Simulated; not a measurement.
Harmonic frequencies (cm⁻¹) at PBE0-D4/def2-TZVP from the program: 135, 366, 565, 950, 994, 1173, 1179, 1390, 1486, 1490, 1503, 2522, 3049, 3137, 3147.

(1) Which molecule is it?
A. `N[Si](O)F`•
B. `F[C](F)C(F)(F)F`•
C. `[Cl][SnH][GeH3]`•
D. `[BH]OC`•

Results:

(1) D.

Wall times of runs on species here: PBE0-D4/def2-TZVP vibrational analysis (4 runs), 48 s to 3.4 min each. They ran on 2 to 4 threads of AMD EPYC 7R13 (where recorded), plus one NVIDIA H100 GPU for one of the runs. Some shared hosts and GPUs; development build.
